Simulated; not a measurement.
Problem. The mean radii <r> (bohr) of the occupied orbitals of an atom or ion are listed with their occupations. Method: scalar-relativistic Kohn-Sham, LDA (Slater exchange, VWN5 correlation), spin-polarised, spherical densities, finite nucleus; Fermi nuclear charge, rms radius of each element as measured or else 0.836 A^(1/3) + 0.57 fm; computed with a radial shooting solver on a logarithmic mesh with Libxc functionals.

orbital  occ.      <r>
1s          2  0.01555
2s          2  0.06541
2p          6  0.05967
3s          2   0.1687
3p          6   0.1709
3d         10   0.1549
4s          2   0.3684
4p          6   0.3923
4d         10   0.4080
4f         14   0.4108
5s          2   0.7369

Name the element and its charge. Open shells, if any, are filled with parallel spins first.

Solution. Z = 84, polonium, charge +22: Po22+ in [Kr] 4d10 4f14 5s2. The 1s radius gives Z: for a bare nucleus <r> = (2 gamma + 1)/(2Z) with gamma = sqrt(1 - (Z/c)^2), 0.01536 bohr for Z = 84, and screening makes it slightly larger (0.01555 here). The occupations add up to 62, and the charge is Z minus that.

Run time: the run behind this needed 0.21 s on one thread (processor not recorded).
